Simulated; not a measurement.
Cm25+, 71 electrons, occupied as [Xe] 4f14 5d3.

All-electron calculation, Dirac Kohn-Sham, BLYP, spin-unpolarised, spherical densities, finite nucleus; open shells fill j = l - 1/2 first; Fermi nuclear charge, rms radius 5.8153 fm. Program: a radial shooting solver on a logarithmic mesh with Libxc functionals.

Energy parts (hartree):
total: -31102.8561
kinetic: 39024.7685
electron-nucleus: -79447.1774
Hartree: 9814.0406
exchange-correlation: -494.4878

Orbitals (lengths in bohr, moments of r in powers of bohr; r(max) is where P^2 peaks; r(90%) holds 90 % of the orbital's charge):
| orbital | occ. | eigenvalue (hartree) | <r^4> | r(max) | r(90%) | <1/r> |
|---|---|---|---|---|---|---|
| 1s1/2 | 2 | -4740.952 | 1.560e-07 | 0.007511 | 0.0238 | 132.4 |
| 2s1/2 | 2 | -919.0932 | 0.00002068 | 0.04546 | 0.0840 | 33.82 |
| 2p1/2 | 2 | -889.5457 | 0.00001163 | 0.03201 | 0.0724 | 33.83 |
| 2p3/2 | 4 | -715.3265 | 0.00002366 | 0.04148 | 0.0867 | 23.95 |
| 3s1/2 | 2 | -252.3092 | 0.0007322 | 0.1285 | 0.204 | 12.26 |
| 3p1/2 | 2 | -238.5993 | 0.0006141 | 0.1186 | 0.196 | 12.18 |
| 3p3/2 | 4 | -197.9454 | 0.001028 | 0.1373 | 0.222 | 9.556 |
| 3d3/2 | 4 | -176.1584 | 0.0006422 | 0.1052 | 0.198 | 9.460 |
| 3d5/2 | 6 | -168.1055 | 0.0007422 | 0.1101 | 0.206 | 8.956 |
| 4s1/2 | 2 | -82.38310 | 0.01432 | 0.2849 | 0.426 | 5.282 |
| 4p1/2 | 2 | -76.06646 | 0.01434 | 0.2802 | 0.427 | 5.178 |
| 4p3/2 | 4 | -65.12534 | 0.02258 | 0.3156 | 0.478 | 4.280 |
| 4d3/2 | 4 | -55.05923 | 0.02276 | 0.3023 | 0.481 | 4.111 |
| 4d5/2 | 6 | -53.06081 | 0.02567 | 0.3123 | 0.496 | 3.934 |
| 4f5/2 | 6 | -39.82920 | 0.02407 | 0.2618 | 0.490 | 3.697 |
| 4f7/2 | 8 | -39.28083 | 0.02544 | 0.2660 | 0.497 | 3.631 |
| 5s1/2 | 2 | -34.71523 | 0.2038 | 0.5743 | 0.823 | 2.489 |
| 5p1/2 | 2 | -32.05595 | 0.2271 | 0.5850 | 0.848 | 2.400 |
| 5p3/2 | 4 | -28.90163 | 0.3296 | 0.6477 | 0.929 | 2.088 |
| 5d3/2 | 3 | -24.79048 | 0.4161 | 0.6748 | 0.988 | 1.941 |
| 5d5/2 | 0 | -24.23730 | 0.4555 | 0.6922 | 1.01 | 1.882 |

The highest occupied level is 5d3/2 at -674.58 eV. The electron density at the nucleus is 8.673e+06 e/bohr^3. For comparison, the ionisation energy in NIST's Atomic Spectra Database is 689 eV (theoretical). In exact Kohn-Sham theory the highest level is minus the ionisation energy, but local and semilocal functionals leave it too shallow, through self-interaction and a potential that decays too fast; potentials with the right tail come closer. Summed over all electrons, <r^2> = 9.447 bohr^2, which gives a Langevin (diamagnetic) susceptibility term of -7.48 x 10^-6 cm^3/mol.

Beside tabulated values, note that spin-unpolarised runs miss the spin-polarisation part of the exchange energy of open shells.

The run behind this took 0.2 s (wall time) on one thread (processor not recorded).
